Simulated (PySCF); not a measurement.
A structure optimised at B3LYP-D3(BJ)/def2-SVP, used in a PySCF frequency run:

```xyz
9

N      0.0319    -2.6631     0.0000
C     -0.0180    -1.5035     0.0000
C     -0.0997    -0.0821     0.0000
C     -1.0578     0.8690     0.0000
C      0.0745     1.8659     0.0000
O      1.0141     0.7363     0.0000
H     -2.1427     0.9010     0.0000
H      0.2063     2.4771     0.9066
H      0.2063     2.4771    -0.9066
```

Task: Write its SMILES, formula and point group.

Result: N#CC1=CCO1, C₄H₃NO, Cs

Task: What are its rotational constants (standard atomic weights)?

Result: 13.874, 2.5198, 2.1628 GHz
